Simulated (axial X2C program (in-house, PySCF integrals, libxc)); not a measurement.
# Spin–orbit effects down a group: molecules with F, HF

All values come from calculations with an in-house relativistic program for diatomic molecules, spin-free (one-electron X2C) or two-component (2c: spin–orbit coupling with atomic mean-field Coulomb and Gaunt terms, which also bring small scalar terms), in Dyall basis sets with cores contracted in-house; open shells are unrestricted.

Basis sets: B dyall-v3z, F dyall-av3z, Ga dyall-cv3z, In dyall-cv3z, Nh dyall-cv3z.

```tsv
molecule	spin-free state	Re (Å)	ωe (cm⁻¹)	De (eV)	2c state	Re 2c (Å)	ωe 2c (cm⁻¹)	De 2c (eV)
BF	M_S = 0, Λ = 0	1.248	1486.5	5.93	Ω = 0	1.248	1486.8	5.92
GaF	M_S = 0, Λ = 0	1.762	645.3	4.19	Ω = 0	1.763	645.0	n/a
InF	M_S = 0, Λ = 0	1.978	549.3	3.67	Ω = 0	1.978	549.2	3.48
NhF	M_S = 0, Λ = 0	2.248	407.0	2.86	Ω = 0	2.180	429.1	0.63
```

(1) Work out the shifts from the spin-free to the two-component result.

Each entry is the lowest single determinant of a limited PBE0 search at one distance. De goes to single-determinant-based atoms at the same level (for ions the charge split of lowest energy) and is withheld (n/a) where an atom does not fit its ground term or J level. Main or longest-lived isotopes. Some light 2c atoms are not at their ground J level, so De misses part of their lowering (0.04 eV or less).

Answers

(1) 

```csv
molecule,2c state,ΔRe (Å),Δωe (cm⁻¹),ΔDe (eV)
BF,Ω = 0,0.000,0.3,-0.01
GaF,Ω = 0,0.001,-0.3,n/a
InF,Ω = 0,0.000,-0.1,-0.19
NhF,Ω = 0,-0.068,22.1,-2.23
```

Shifts of one unit in the last digit are rounding.

Time and hardware: 8 timed runs behind this (inputs of 2 atoms) took 0.35 to 6.6 s of wall time each (median 1.5 s), on one thread of Intel Xeon at 2.3 GHz. The hosts were shared, so the times are rough.
